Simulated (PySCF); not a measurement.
Species: C5H12GeOS.
Cartesian coordinates in Å at the PBE0-D3(BJ)/def2-SVP level; atoms count from 1:
```
atom  x, y, z in Å
Ge1    3.3697   -0.5976    0.1442
O2     2.0594    0.6138    0.3714
C3     0.8149    0.4094   -0.1979
C4    -0.0506    1.6385   -0.0097
C5    -1.4151    1.5126   -0.6814
C6    -2.2398    0.3262   -0.1903
C7    -1.5267   -1.0046   -0.3734
S8     0.0248   -1.0745    0.5683
H9     3.2282   -1.7359    1.1658
H10    4.6502    0.2121    0.3859
H11    3.2806   -1.1196   -1.3031
H12    0.8957    0.1833   -1.2836
H13   -0.1555    1.8128    1.0737
H14    0.5017    2.4975   -0.4266
H15   -1.2717    1.4220   -1.7738
H16   -1.9822    2.4442   -0.5275
H17   -3.2002    0.2971   -0.7333
H18   -2.4794    0.4550    0.8786
H19   -1.3148   -1.1961   -1.4399
H20   -2.1369   -1.8437   -0.0074
```

Computed with PySCF at PBE0/pcSseg-1, non-relativistic, on one gas-phase PBE0-D3(BJ)/def2-SVP geometry that isn't relaxed in the solvent. The solvent is an IEF-PCM continuum (van der Waals radii × 1.2). Specific hydrogen bonds and non-electrostatic terms are outside this model. Spin–orbit coupling is left out although an atom past zinc is present.

```csv
run,E − E(gas) (kcal/mol),HOMO (eV),HOMO–LUMO gap (eV),dipole (D)
gas,0.00,-6.36,6.55,1.81
P,-3.04,-6.46,6.66,2.40
Q,-4.36,-6.52,6.70,2.73
```

Problem. The runs were made in acetonitrile and chloroform. Which run belongs to which solvent?

Solution. P = chloroform, Q = acetonitrile. The dielectric constants are 4.711 (chloroform), 35.69 (acetonitrile), and the energy falls further as ε rises. In this model the ground state sees the solvent through ε alone.

Problem. How constant is the ratio of the lowering to (ε − 1)/(2ε + 1)?

Solution. 
```json
{"solvent": "chloroform", "(ε − 1)/(2ε + 1)": "0.356", "E − E(gas) (kcal/mol)": "-3.04", "ratio (kcal/mol)": "-8.5", "polarisation term (kcal/mol)": "-3.44"}
{"solvent": "acetonitrile", "(ε − 1)/(2ε + 1)": "0.479", "E − E(gas) (kcal/mol)": "-4.36", "ratio (kcal/mol)": "-9.1", "polarisation term (kcal/mol)": "-5.26"}
```

The ratio changes by +6.5 % in size from chloroform to acetonitrile. The polarisation term is half the interaction of the solute with the induced surface charges.

Run times: 3 timed runs behind this (PBE0/pcSseg-1 NMR shielding; inputs of 20 atoms) took 99 s to 1.7 min of wall time each, on one thread of Arm Neoverse N1. The hosts were shared with other jobs.
